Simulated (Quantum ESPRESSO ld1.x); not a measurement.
Values are calculated unless marked as measured or tabulated.
Question: The mean radii <r> (bohr) of the occupied orbitals of an atom or ion are listed with their occupations. Level of theory: Dirac Kohn-Sham, BLYP, spin-unpolarised, spherical densities, point nucleus (ld1.x of Quantum ESPRESSO 7.5).

orbital     occ.      <r>
1s1/2          2  0.01553
2s1/2          2  0.06463
2p1/2          2  0.05290
2p3/2          4  0.06207
3s1/2          2   0.1677
3p1/2          2   0.1583
3p3/2          4   0.1749
3d3/2          4   0.1516
3d5/2          6   0.1566
4s1/2          2   0.3608
4p1/2          2   0.3597
4p3/2          4   0.3902
4d3/2          4   0.3861
4d5/2          6   0.3950
4f5/2    3.85714   0.3780
4f7/2    5.14286   0.3820

Name the element and its charge. Open shells, if any, are shared by 2j + 1.

Answer: Z = 84, polonium, charge +29: Po29+ in [Kr] 4d10 4f9. The 1s radius gives Z: for a bare nucleus <r> = (2 gamma + 1)/(2Z) with gamma = sqrt(1 - (Z/c)^2), 0.01536 bohr for Z = 84, and screening makes it slightly larger (0.01553 here). The occupations add up to 55, and the charge is Z minus that.

The run behind this took 1.1 s on one thread (processor not recorded).
